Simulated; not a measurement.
Someone proposes this structure and relaxes it. [H5O4Si]+ (intended: SMILES O[Si](O)(O)[OH2+]), torsions set: O1-Si2-O5-H9 = 0 deg, O5-Si2-O3-H7 = -60 deg.

```xyz
10

O      0.6712    -0.4123     1.4675
Si     0.4459    -0.0716    -0.0638
O      0.3377    -1.2277    -1.1532
O      1.0547     1.3374    -0.4670
O     -1.3180     0.3765    -0.2163
H      0.4702    -1.2196     1.9399
H     -0.2096    -2.0083    -1.1475
H      1.8959     1.7121    -0.2127
H     -1.8396     0.3477     0.5988
H     -1.5085     1.1658    -0.7455
```
Charge +1, spin multiplicity 1.

The numbers are results of PBE0/def2-TZVP, restricted, not measurements.

After 33 energy evaluations the energy has fallen by 0.334 eV and the intended bonds are there. The end point (C1): minimum. The set torsions now read 22, -88°.

Final geometry:
```xyz
10

O      0.0961    -0.8014     1.4298
Si     0.3095    -0.1268     0.0024
O      0.4551    -1.0338    -1.2936
O      1.1856     1.1983    -0.0710
O     -1.3805     0.5070    -0.0933
H      0.7619    -0.8589     2.1193
H      0.2201    -1.9638    -1.3455
H      1.9001     1.3284    -0.7003
H     -1.8818     0.6197     0.7295
H     -1.6661     1.1314    -0.7772
```

Bonds are judged by distance (1.2 times the sum of covalent radii, 1.32 for bridging hydrogen, 1.5 where pieces are held stiffly; atoms across a flat four-ring of two O, N, S or halogen bridges, and doubly bridged s-block atoms, are not joined).
